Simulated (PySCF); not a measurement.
HF, SMILES F. Heavy atoms are numbered as in [FH:1]. Hydrogens are named by the atom that carries them.

Coordinates come from a PBE0-D3(BJ)/def2-TZVPD optimisation.

Level of theory: PySCF with M06-2X/def2-TZVPD.

Mulliken values depend strongly on the basis, most of all with diffuse functions as here. Atomic charges (e), one atom of each kind:

```csv
atom,meta-Löwdin,IAO,Mulliken
F1 (FH),-0.44,-0.47,-0.42
H on F1,0.44,0.47,0.42
```
